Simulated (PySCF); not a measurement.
Input for PySCF:
```python
from pyscf import gto, scf, dft, solvent

mol = gto.Mole()
mol.atom = '''
    Ge    0.28991053   -0.32902019    0.26422881
    F     0.57756647    1.23791782    0.96527667
    F     1.52858489   -0.39555320   -0.96148684
    C    -1.46151780   -0.29190802   -0.61924661
    C    -2.23018775    0.78378465   -0.61673532
    H     0.78905312   -1.30474136    1.29472973
    H    -1.75564168   -1.19170075   -1.13941832
    H    -1.93701810    1.68312427   -0.09714311
    H    -3.17865947    0.80942272   -1.13170687
'''
mol.basis = '6-31g'
mol.verbose = 4
mol.build()

mf = dft.RKS(mol)
mf.xc = 'b3lyp'
mf.kernel()
```

Question: What is the computed total energy (B3LYP/6-31G (PySCF))?

Answer: -2354.9897 Eh

Question: Estimate the nuclear repulsion energy that B3LYP/6-31G returns for this input.

Answer: 382.2936 Eh

Question: What Mulliken (on the basis functions themselves) charges in atom order does B3LYP/6-31G give?

Answer: Ge1 1.04, F2 -0.45, F3 -0.44, C4 -0.35, C5 -0.24, H6 -0.06, H7 0.16, H8 0.17, H9 0.16
